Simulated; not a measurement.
An input meant for BMe2(CCH) (C₄H₇B) (charge 0, singlet; with a point charge).

```yaml
crystal:
  periodic: [false, false, false]
  atoms:
    - {symbol: B, position_ang: [0.034762, 0.059925, -0.000648]}
    - {symbol: C, position_ang: [1.604033, 0.033757, -0.030113]}
    - {symbol: H, position_ang: [1.918637, -0.027921, 1.030704]}
    - {symbol: H, position_ang: [2.050369, 0.955291, -0.433278]}
    - {symbol: H, position_ang: [2.032433, -0.846816, -0.529622]}
    - {symbol: C, position_ang: [-0.765234, 1.410396, 0.020428]}
    - {symbol: H, position_ang: [-0.981344, 1.642862, -1.041347]}
    - {symbol: H, position_ang: [-0.183443, 2.258519, 0.411824]}
    - {symbol: H, position_ang: [-1.739261, 1.351109, 0.526606]}
    - {symbol: C, position_ang: [-0.735426, -1.266034, 0.008061]}
    - {symbol: C, position_ang: [-1.347680, -2.320592, 0.015452]}
    - {symbol: H, position_ang: [-1.887837, -3.250486, 0.021934]}
basis:
  gaussian: {orbitals: "6-31++G**", point_charges: [{charge: -1.00, position_ang: [4.604, -0.679, 0.830]}]}
magnetization: {spin_polarized: true, initial_magnetization: 1}
hamiltonian: {xc: {name: PBEsol}, dispersion: d3bj}
output: {forces: true}
```

```sh
$ dft run in.yaml --threads 4 --pin off --events-out ev --progress --plain --max-ram 3916MiB
```

Shortened log:

```
Error: a molecule whose nuclei and cores have a total charge of 36 cannot have a net charge of 0 together with 1 unpaired electrons
```

In this input the number of unpaired electrons doesn't fit the electron count. The input was rejected before any iteration.

Timing: the calculation behind this (12 atoms in its input) lasted 0.05 s of wall time on 4 threads of Arm Neoverse V1. The host was shared with other jobs. The program was a development build.
